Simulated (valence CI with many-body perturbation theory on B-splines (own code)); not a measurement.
The numbers below are computed, except where a source is named.
## Level structure of Mt VI

Method: relativistic CI+MBPT: four valence electrons over a frozen Dirac-Fock core [Rn] 5f14, a basis of 7 s, 7 p, 8 d, 6 f, 4 g, 1 h functions for each j, with the one-electron correlation potential Σ1, the two-electron term Σ2, the three-electron term Σ3, Breit, model QED; selected CI, second order for the rest, scaled by the run's own slope (own B-spline code, finite nucleus).

No measured levels were compared; by estimate terms of the open shell hold to 2 to 4 % of their energy, and close levels can change places; different configurations can be misplaced against each other by 1,000 to 8,000 cm⁻¹. Among the levels kept, up to 320 cm⁻¹ of a level comes from second order outside the variational space, and about a tenth of that is noise between levels of different J, which matters for small intervals. The start configuration was taken from a lighter ion of the sequence.

Levels 136 to 180 of 207, with energies above the lowest level, (6d3/2^4) J=0. "Leading %" is the weight of the configuration and term that name the level; weights of strongly mixed levels are sums over their largest components and can fall short. In the jj column 3d3/2^4 stands for four electrons in 3d with j = 3/2.

| No. | Configuration | Term | J | E (cm⁻¹) | Leading % | Leading jj | Second component |
| --- | --- | --- | --- | --- | --- | --- | --- |
| 136 | 6d3.7p | 3D° | 2 | 210090 | 12 | 6d3/2^2 6d5/2 7p3/2 (59 %) | 11 % 6d3.7p 3P° |
| 137 | 6d3.7p | 3H° | 5 | 210900 | 35 | 6d3/2^2 6d5/2 7p3/2 (71 %) | 20 % 6d3.7p 5G° |
| 138 | 6d3.7p | 5D° | 2 | 212330 | 12 | 6d3/2^2 6d5/2 7p3/2 (56 %) | 11 % 6d3.7p 3F° |
| 139 | 6d3.7p | 3P° | 1 | 212620 | 12 | 6d3/2^2 6d5/2 7p3/2 (61 %) | 11 % 6d3.7p 3S° |
| 140 | 6d2.7s.7p | 3G° | 3 | 212670 | 25 | 6d3/2 6d5/2 7s 7p1/2 (56 %) | 6 % 6d3.7p 3D° |
| 141 | 6d3.7p | 3G° | 4 | 213000 | 29 | 6d3/2^2 6d5/2 7p3/2 (70 %) | 10 % 6d3.7p 3F° |
| 142 | 6d3.7p | 3H° | 6 | 213200 | 44 | 6d3/2^2 6d5/2 7p3/2 (88 %) | 27 % 6d3.7p 5G° |
| 143 | 6d3.7p | 3F° | 3 | 213290 | 33 | 6d3/2^2 6d5/2 7p3/2 (74 %) | 11 % 6d3.7p 3G° |
| 144 | 6d3.7p | 1G° | 4 | 214080 | 27 | 6d3/2^2 6d5/2 7p3/2 (82 %) | 11 % 6d3.7p 3F° |
| 145 | 6d3.7p | 3D° | 2 | 214630 | 32 | 6d3/2^2 6d5/2 7p3/2 (54 %) | 17 % 6d3.7p 3F° |
| 146 | 6d3.7p | 1H° | 5 | 215350 | 37 | 6d3/2^2 6d5/2 7p3/2 (79 %) | 13 % 6d3.7p 3H° |
| 147 | 6d3.7p | 3F° | 2 | 215820 | 28 | 6d5/2^3 7p1/2 (27 %) | 9 % 6d2.7s.7p 5D° |
| 148 | 6d2.7s.7p | 5D° | 4 | 216690 | 25 | 6d3/2 6d5/2 7s 7p1/2 (48 %) | 19 % 6d2.7s.7p 3F° |
| 149 | 6d3.7p | 3D° | 1 | 216930 | 48 | 6d5/2^3 7p1/2 (34 %) | 10 % 6d3.7p 1P° |
| 150 | 6d3.7p | 5S° | 2 | 217090 | 8 | 6d3/2 6d5/2 7s 7p1/2 (33 %) | 7 % 6d3.7p 3P° |
| 151 | 6d3.7p | 3D° | 1 | 217480 | 32 | 6d3/2^2 6d5/2 7p3/2 (67 %) | 23 % 6d3.7p 3P° |
| 152 | 6d2.7s.7p | 5D° | 3 | 217530 | 10 | 6d3/2 6d5/2 7s 7p1/2 (51 %) | 8 % 6d2.7s.7p 3D° |
| 153 | 6d3.7p | 3G° | 3 | 218550 | 21 | 6d3/2^2 6d5/2 7p3/2 (52 %) | 18 % 6d3.7p 1F° |
| 154 | 6d2.7s.7p | 5G° | 5 | 218770 | 15 | 6d3/2 6d5/2 7s 7p1/2 (53 %) | 14 % 6d2.7s.7p 5F° |
| 155 | 6d2.7s.7p | 5D° | 2 | 219120 | 23 | 6d3/2 6d5/2 7s 7p1/2 (63 %) | 11 % 6d2.7s.7p 3F° |
| 156 | 6d2.7s.7p | 3H° | 4 | 223120 | 41 | 6d3/2 6d5/2 7s 7p1/2 (75 %) | 16 % 6d2.7s.7p 1G° |
| 157 | 6d2.7s.7p | 3D° | 1 | 223610 | 28 | 6d3/2 6d5/2 7s 7p1/2 (58 %) | 18 % 6d2.7s.7p 3P° |
| 158 | 6d2.7s.7p | 3F° | 2 | 224170 | 19 | 6d3/2 6d5/2 7s 7p1/2 (37 %) | 12 % 6d3.7p 3P° |
| 159 | 6d3.7p | 3F° | 3 | 224290 | 14 | 6d5/2^3 7p1/2 (38 %) | 11 % 6d3.7p 3G° |
| 160 | 6d3.7p | 3D° | 2 | 225640 | 18 | 6d3/2 6d5/2 7s 7p1/2 (44 %) | 18 % 6d2.7s.7p 3F° |
| 161 | 6d3.7p | 3D° | 3 | 227820 | 31 | 6d3/2^2 6d5/2 7p3/2 (38 %) | 13 % 6d2.7s.7p 3G° |
| 162 | 6d3.7p | 5D° | 4 | 228450 | 55 | 6d3/2^2 6d5/2 7p3/2 (52 %) | 15 % 6d3.7p 3F° |
| 163 | 6d2.7s.7p | 3P° | 0 | 229890 | 36 | 6d3/2 6d5/2 7s 7p1/2 (71 %) | 28 % 6d2.7s.7p 1S° |
| 164 | 6d3.7p | 3G° | 4 | 230070 | 24 | 6d3/2 6d5/2^2 7p3/2 (80 %) | 24 % 6d3.7p 5F° |
| 165 | 6d3.7p | 1H° | 5 | 230170 | 28 | 6d3/2 6d5/2^2 7p3/2 (82 %) | 24 % 6d3.7p 5G° |
| 166 | 6d3.7p | 3P° | 1 | 230730 | 23 | 6d3/2 6d5/2 7s 7p1/2 (30 %) | 22 % 6d2.7s.7p 3D° |
| 167 | 6d3.7p | 3P° | 2 | 230760 | 31 | 6d3/2^2 6d5/2 7p3/2 (55 %) | 18 % 6d3.7p 5S° |
| 168 | 6d2.7s.7p | 3G° | 3 | 230970 | 15 | 6d3/2^2 6d5/2 7p3/2 (35 %) | 13 % 6d3.7p 3D° |
| 169 | 6d3.7p | 5G° | 6 | 232400 | 47 | 6d3/2 6d5/2^2 7p3/2 (82 %) | 30 % 6d3.7p 3I° |
| 170 | 6d3.7p | 3F° | 3 | 232460 | 30 | 6d3/2 6d5/2^2 7p3/2 (82 %) | 19 % 6d3.7p 3G° |
| 171 | 6d3.7p | 3F° | 2 | 232950 | 27 | 6d3/2 6d5/2^2 7p3/2 (72 %) | 14 % 6d3.7p 3D° |
| 172 | 6d2.7s.7p | 3D° | 1 | 233730 | 24 | 6d3/2 6d5/2 7s 7p1/2 (39 %) | 10 % 6d3.7p 3S° |
| 173 | 6d3.7p | 3G° | 5 | 234110 | 38 | 6d3/2 6d5/2^2 7p3/2 (88 %) | 22 % 6d3.7p 5F° |
| 174 | 6d2.7s.7p | 3F° | 4 | 234490 | 18 | 6d3/2 6d5/2^2 7p3/2 (42 %) | 10 % 6d3.7p 3G° |
| 175 | 6d3.7p | 3P° | 0 | 235000 | 60 | 6d3/2 6d5/2^2 7p3/2 (68 %) | 10 % 6d2.7s.7p 5D° |
| 176 | 6d3.7p | 5P° | 2 | 235020 | 18 | 6d3/2 6d5/2^2 7p3/2 (75 %) | 12 % 6d3.7p 3D° |
| 177 | 6d3.7p | 5P° | 3 | 235410 | 18 | 6d3/2 6d5/2^2 7p3/2 (76 %) | 16 % 6d3.7p 5D° |
| 178 | 6d3.7p | 3F° | 4 | 235670 | 20 | 6d3/2 6d5/2^2 7p3/2 (58 %) | 9 % 6d3.7p 5D° |
| 179 | 6d2.7s.7p | 5F° | 2 | 236250 | 21 | 6d3/2^2 7s 7p3/2 (49 %) | 10 % 6d3.7p 3D° |
| 180 | 6d3.7p | 3D° | 3 | 236710 | 24 | 6d3/2 6d5/2^2 7p3/2 (61 %) | 22 % 6d3.7p 3G° |

Where two levels of one J and parity lie close, their mixing, g and order are uncertain.

The run behind this took 6.3 min of wall time on one thread of Intel Xeon at 2.3 GHz. The host was shared, so the time is rough.
